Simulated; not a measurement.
An input meant for the cluster Li3Cl2⁺ (charge 1, singlet).

```yaml
crystal:
  periodic: [false, false, false]
  atoms:
    - {symbol: Li, position_ang: [1.596132, 1.316442, -0.024045]}
    - {symbol: Li, position_ang: [-1.445750, 1.479383, 0.048503]}
    - {symbol: Li, position_ang: [-0.075185, -1.397934, -0.012061]}
    - {symbol: Cl, position_ang: [-2.099052, -0.588518, 0.043179]}
    - {symbol: Cl, position_ang: [2.023855, -0.809383, -0.055566]}
basis:
  gaussian: {orbitals: def2-mTZVP, final_grid: {core_spheres: 1, valence_spheres: 1, degree: 5}}
total_charge: 1
hamiltonian: {xc: {name: PBE}}
scf: {lower_state_search: off}
```

```sh
$ dft run in.yaml --threads 4 --pin off --events-out ev --progress --plain --max-ram 3916MiB
```

Output, abridged:

```
Functional definition: PBE
  name "PBE"
  cite "Perdew, Burke & Ernzerhof, Phys. Rev. Lett. 77, 3865 (1996) doi:10.1103/PhysRevLett.77.3865"
  parent pbe
  parameter kappa = 0.804
  parameter beta = 0.06672455060314922
  exchange = pbe_x(kappa = kappa, mu = beta*pi^2/3)
  correlation = pbe_c(beta = beta)
these checks for a lower state are left out or cut short: stability, starts, cluster_reference, orbital_swaps, neighbouring_geometries, increment
746 factors; their error is unknown
mean field evaluation 1: about -25639.2868 eV, gradient 5.4e1 eV
mean field evaluation 2: about -25593.4948 eV, gradient 1.1e2 eV
mean field evaluation 4: about -25647.2144 eV, gradient 6.0e0 eV
mean field evaluation 8: about -25648.3932 eV, gradient 3.4e1 eV
mean field evaluation 16: about -25652.3259 eV, gradient 3.7e-4 eV
mean field -25652.32585494 eV, -942.7055873979 hartree, gradient 4.2e-6 eV, S^2 0.000000; 0 other end points of the search recorded, 0 dependent functions left out
reference -25652.32595090 eV, -942.7055909247 hartree; 21, 21 occupied and 47, 47 virtual orbitals, 746 factors
Total energy: -25652.32595090 eV, -942.7055909247 hartree
Checks for a lower state left out: stability, starts, cluster_reference, orbital_swaps, neighbouring_geometries, increment
```

**Question.** Something in this input is off. What?

**Answer.** The integration grid is far too coarse. The calculation finished and met its thresholds. The result belongs to that input, not to the species as meant.

Timing: the run behind this (5 atoms in its input) took 0.3 s (wall time) on 4 threads of Arm Neoverse V1. The host was shared, so the time is rough. The program was a development build.
